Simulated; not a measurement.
Reactions of `CC1[SiH2]C1Cl`.

Calculated with an electronic-structure code (gas phase, PBE0-D4/def2-TZVP geometries, no zero-point term in ΔE). CCSD(T)/CBS is the MP2 limit (def2-TZVPP, def2-QZVPP) plus CCSD(T) − MP2 in def2-TZVPP, frozen cores. This one scheme is used for every species, atoms too. Functionals use def2-TZVPP. Open shells (•) are unrestricted, without spin–orbit coupling. Spin–orbit coupling would lower the free atoms: a little for C, Cl, Si. Each species was taken in one conformer, which may not be the lowest.

| reaction | B2PLYP (eV) | ωB97M-V (eV) | PBE-D4 (eV) | PBE0-D4 (eV) | CCSD(T)/CBS(def2) (eV) |
| --- | --- | --- | --- | --- | --- |
| `C[C@H]1[SiH2][C@@H]1Cl` → `C[Si@H]1C[C@H]1Cl` | -0.48 | -0.51 | -0.47 | -0.49 | -0.48 |
| `C[C@H]1[SiH2][C@@H]1Cl` + `[OH][AlH][Cl]` → `C[O][AlH][Cl]` + `ClC1C[SiH2]1` | 0.58 | 0.60 | 0.61 | 0.61 | 0.65 |
| `C[C@H]1[SiH2][C@@H]1Cl` → 3 C• + Cl• + 7 H• + Si• | 44.41 | 45.16 | 45.89 | 45.33 | 44.96 |
| `C[C@H]1[SiH2][C@@H]1Cl` → `[SiH3]/C=C\CCl` | -0.51 | -0.39 | -0.31 | -0.30 | -0.46 |
| `C[C@H]1[SiH2][C@@H]1Cl` + H–F → `F[C@H]1[SiH2][C@@H]1Cl` + CH₄ | 0.51 | 0.52 | 0.48 | 0.56 | 0.68 |
| `C[C@H]1[SiH2][C@@H]1Cl` + H₂ → `ClC1C[SiH2]1` + CH₄ | -0.76 | -0.71 | -0.66 | -0.69 | -0.68 |

Largest T1 diagnostic: 0.012, for `F[C@H]1[SiH2][C@@H]1Cl`.

Wall times of runs on species here (2 to 12 atoms): PBE-D4/def2-TZVPP single point (10 runs), 0.1 to 7.5 s each; PBE0-D4/def2-TZVP vibrational analysis (9 runs), 0.15 s to 11 min each. They ran on 2 to 4 threads of various Arm Neoverse and Intel Xeon processors (where recorded). Some hosts were shared, and the program was a development build.
